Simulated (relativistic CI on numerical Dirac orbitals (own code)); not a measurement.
## Inner-shell lines of Fl81+

These numbers are calculated, not measured: Dirac-Coulomb-Breit CI, separate exchange-only KLI orbitals for each configuration, model QED (radiative potential, 1s self-energy scaled to tabulated hydrogen-like ionisation energies up to Z = 110 and extrapolated), valence Slater integrals scaled by 0.9 (own radial code, finite nucleus).

Configuration list (outside the closed core 2s2 2p6 3s2 3p6 3d10): 1s2 4s2 4p3, 1s 4s2 4p4, 1s 4s2 4p3 5p, 1s2 4s 4p4, 1s 4s 4p5, 1s 4s 4p4 5p. Levels of other configurations are missing.

The table holds the strongest lines. The upper levels have an inner-shell vacancy. Auger decay, open to those above the ionisation limit, is not computed, and radiative decays to configurations outside the model are missing too. Absolute energies can be off by a few tenths of a per cent, and at this charge the scaling can make term splittings too narrow, so close lines can change order. LS names give the leading component, which can be well under half, for lower levels too. Brackets number the levels in order of energy.

| E (eV) | Upper | Lower | A (s⁻¹) | gA (s⁻¹) |
| --- | --- | --- | --- | --- |
| 198258.7 | 1s 4s2 4p4 4P_5/2 [14] | 1s2 4s2 4p3 2D°_5/2 [3] | 2.32e+15 | 1.39e+16 |
| 198265.4 | 1s 4s2 4p4 2S_1/2 [16] | 1s2 4s2 4p3 2P°_1/2 [4] | 5.06e+15 | 1.01e+16 |
| 198267.0 | 1s 4s2 4p4 4P_5/2 [14] | 1s2 4s2 4p3 4S°_3/2 [2] | 2.68e+15 | 1.61e+16 |
| 198267.1 | 1s 4s2 4p4 2P_3/2 [15] | 1s2 4s2 4p3 2D°_5/2 [3] | 4.11e+15 | 1.64e+16 |
| 199315.0 | 1s 4s2 4p4 4P_5/2 [14] | 1s2 4s2 4p3 2P°_3/2 [1] | 2.23e+15 | 1.34e+16 |
| 199323.5 | 1s 4s2 4p4 2P_3/2 [15] | 1s2 4s2 4p3 2P°_3/2 [1] | 1.31e+16 | 5.26e+16 |
| 199328.2 | 1s 4s 4p5 2P°_3/2 [22] | 1s2 4s 4p4 2S_1/2 [6] | 3.97e+15 | 1.59e+16 |
| 199334.3 | 1s 4s2 4p4 2S_1/2 [16] | 1s2 4s2 4p3 2P°_3/2 [1] | 6.59e+15 | 1.32e+16 |
| 199339.7 | 1s 4s 4p5 4P°_5/2 [21] | 1s2 4s 4p4 4P_5/2 [5] | 6.26e+15 | 3.76e+16 |
| 199340.6 | 1s 4s2 4p4 2P_1/2 [19] | 1s2 4s2 4p3 2P°_1/2 [4] | 4.41e+15 | 8.82e+15 |
| 199344.1 | 1s 4s 4p5 2P°_1/2 [23] | 1s2 4s 4p4 2S_1/2 [6] | 4.34e+15 | 8.67e+15 |
| 199351.2 | 1s 4s2 4p4 4P_3/2 [17] | 1s2 4s2 4p3 2D°_5/2 [3] | 6.22e+15 | 2.49e+16 |
| 199353.0 | 1s 4s2 4p4 2D_5/2 [18] | 1s2 4s2 4p3 2D°_5/2 [3] | 6.20e+15 | 3.72e+16 |
| 199357.4 | 1s 4s 4p5 2P°_3/2 [22] | 1s2 4s 4p4 4P_5/2 [5] | 1.03e+16 | 4.12e+16 |
| 199361.4 | 1s 4s2 4p4 2P_1/2 [19] | 1s2 4s2 4p3 4S°_3/2 [2] | 1.09e+16 | 2.19e+16 |
| 199362.7 | 1s 4s2 4p4 2D_3/2 [20] | 1s2 4s2 4p3 2P°_1/2 [4] | 2.90e+15 | 1.16e+16 |
| 199375.2 | 1s 4s2 4p4 2D_3/2 [20] | 1s2 4s2 4p3 2D°_5/2 [3] | 4.28e+15 | 1.71e+16 |
| 199383.5 | 1s 4s2 4p4 2D_3/2 [20] | 1s2 4s2 4p3 4S°_3/2 [2] | 5.18e+15 | 2.07e+16 |
| 201513.3 | 1s 4s2 4p3 5p 2D_5/2 [25] | 1s2 4s2 4p3 2P°_3/2 [1] | 1.46e+15 | 8.75e+15 |
| 201523.7 | 1s 4s 4p4 5p 4D°_7/2 [51] | 1s2 4s 4p4 4P_5/2 [5] | 1.47e+15 | 1.17e+16 |
| 201546.5 | 1s 4s2 4p3 5p 2F_7/2 [43] | 1s2 4s2 4p3 2D°_5/2 [3] | 1.47e+15 | 1.17e+16 |
| 202027.1 | 1s 4s2 4p3 5p 2D_5/2 [36] | 1s2 4s2 4p3 2P°_3/2 [1] | 3.42e+15 | 2.05e+16 |
| 202030.7 | 1s 4s 4p4 5p 4D°_7/2 [82] | 1s2 4s 4p4 4P_5/2 [5] | 1.27e+15 | 1.01e+16 |
| 202034.8 | 1s 4s2 4p3 5p 2P_3/2 [38] | 1s2 4s2 4p3 2P°_3/2 [1] | 2.73e+15 | 1.09e+16 |
| 202037.1 | 1s 4s 4p4 5p 4S°_3/2 [83] | 1s2 4s 4p4 4P_5/2 [5] | 2.92e+15 | 1.17e+16 |
| 202039.7 | 1s 4s 4p4 5p 2P°_3/2 [90] | 1s2 4s 4p4 2S_1/2 [6] | 2.67e+15 | 1.07e+16 |
| 202042.5 | 1s 4s 4p4 5p 2P°_1/2 [91] | 1s2 4s 4p4 2S_1/2 [6] | 4.17e+15 | 8.35e+15 |
| 202043.3 | 1s 4s 4p4 5p 4P°_5/2 [84] | 1s2 4s 4p4 4P_5/2 [5] | 3.72e+15 | 2.23e+16 |
| 202050.6 | 1s 4s 4p4 5p 4D°_7/2 [85] | 1s2 4s 4p4 4P_5/2 [5] | 2.37e+15 | 1.89e+16 |
| 202054.7 | 1s 4s2 4p3 5p 4D_7/2 [66] | 1s2 4s2 4p3 2D°_5/2 [3] | 1.30e+15 | 1.04e+16 |
| 202062.1 | 1s 4s2 4p3 5p 2D_3/2 [74] | 1s2 4s2 4p3 2P°_1/2 [4] | 2.10e+15 | 8.38e+15 |
| 202063.0 | 1s 4s2 4p3 5p 2P_1/2 [75] | 1s2 4s2 4p3 2P°_1/2 [4] | 3.98e+15 | 7.96e+15 |
| 202064.0 | 1s 4s2 4p3 5p 4P_5/2 [69] | 1s2 4s2 4p3 4S°_3/2 [2] | 3.42e+15 | 2.05e+16 |
| 202069.9 | 1s 4s2 4p3 5p 2D_5/2 [72] | 1s2 4s2 4p3 2D°_5/2 [3] | 2.08e+15 | 1.25e+16 |
| 202079.2 | 1s 4s2 4p3 5p 2F_7/2 [78] | 1s2 4s2 4p3 2D°_5/2 [3] | 2.65e+15 | 2.12e+16 |

Run time: the run behind this took 0.61 s on one thread (processor not recorded).
